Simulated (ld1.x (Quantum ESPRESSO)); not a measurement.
# What the settings do to the TM potential of Th (Z = 90)

Base potential:

```json
{
 "Element": "thorium",
 "Generator": "ld1.x (Quantum ESPRESSO) 7.5",
 "Type": "norm-conserving Troullier–Martins (Kleinman–Bylander form)",
 "Functional": "PBE",
 "Relativity": "scalar-relativistic",
 "Frozen core": "[Rn]",
 "Valence charge": "4",
 "Reference configuration": "5f0 6d2 7s2 7p0",
 "Partial waves": "7s (bound): rc 3.80 bohr; 6d (bound): rc 4.15 bohr; 5f (bound, empty): rc 1.65 bohr; 7p (bound, empty): rc 3.65 bohr",
 "Local potential": "the p channel",
 "Core correction": "a·sin(br)/r model core inside 1.05 bohr"
}
```

Cutoffs, loose and tight: the cutoffs (Ry, on a coarse ladder) from which the occupation-weighted sum of valence levels, in a spherical-Bessel basis at the reference potential, stays within 10 and 1 mRy of its value at 400 Ry. They do not see the model core or the augmentation charge, which bear on the density cutoff. Test errors are all-electron minus pseudo excitation energies from the reference, over the configurations 5f0 6d2 7s1 7p0; 5f0 6d2 7s0 7p0; 5f0 6d1 7s0 7p0; 5f0 6d2 7s1 7p1; 5f0 6d1 7s2 7p0; 5f0 6d2 7s0 7p2; 5f1 6d1 7s2 7p0. A dash means not determined; rows that change the core or the reference have their own tests. The largest error is taken over the tests solved by every variant that gives reliable tests at all: 5f0 6d1 7s0 7p0; 5f0 6d1 7s2 7p0; 5f0 6d2 7s0 7p0; 5f0 6d2 7s0 7p2; 5f0 6d2 7s1 7p0; 5f0 6d2 7s1 7p1.

For the base: The cutoffs count occupied waves only; the empty 5f level needs 80 Ry at the loose tolerance.

A true bound ghost makes a file unfit for plane-wave use even where its test errors are small: the radial tests pick states by their node count and pass the ghost by.

| change | outcome | cutoff, loose | cutoff, tight | bound ghosts | largest test error (meV) |
| --- | --- | --- | --- | --- | --- |
| base | generated | 8 Ry | 10 Ry | s | -321 |
| wave 5f (bound): rc 1.65 bohr becomes 5f (bound): rc 1.08 bohr | generated | 8 Ry | 10 Ry | s | -321 |
| wave 5f (bound): rc 1.65 bohr becomes 5f (bound): rc 1.36 bohr | generated | 8 Ry | 10 Ry | s | -321 |
| wave 5f (bound): rc 1.65 bohr becomes 5f (bound): rc 1.60 bohr | generated | 8 Ry | 10 Ry | s | -321 |
| wave 5f (bound): rc 1.65 bohr becomes 5f (bound): rc 1.76 bohr | generated | 8 Ry | 10 Ry | s | -321 |
| wave 5f (bound): rc 1.65 bohr becomes 5f (bound): rc 2.02 bohr | generated | 8 Ry | 10 Ry | s | -321 |
| wave 5f (bound): rc 1.65 bohr becomes 5f (bound): rc 2.18 bohr | generated | 8 Ry | 10 Ry | s | -321 |
| wave 5f (bound): rc 1.65 bohr becomes 5f (bound): rc 2.50 bohr | generated | 8 Ry | 10 Ry | s | -321 |

Reading the sweep of the f radius (base included, trends over the rows without a ghost): Bound ghosts are found at 1.08, 1.36, 1.6, 1.65, 1.76, 2.02, 2.18, 2.5 bohr. Every judged row has one, so this setting neither creates nor removes them.

Time and hardware: 8 timed runs behind this took 1.8 to 1.9 s of wall time each (median 1.9 s), on one thread (processor not recorded).
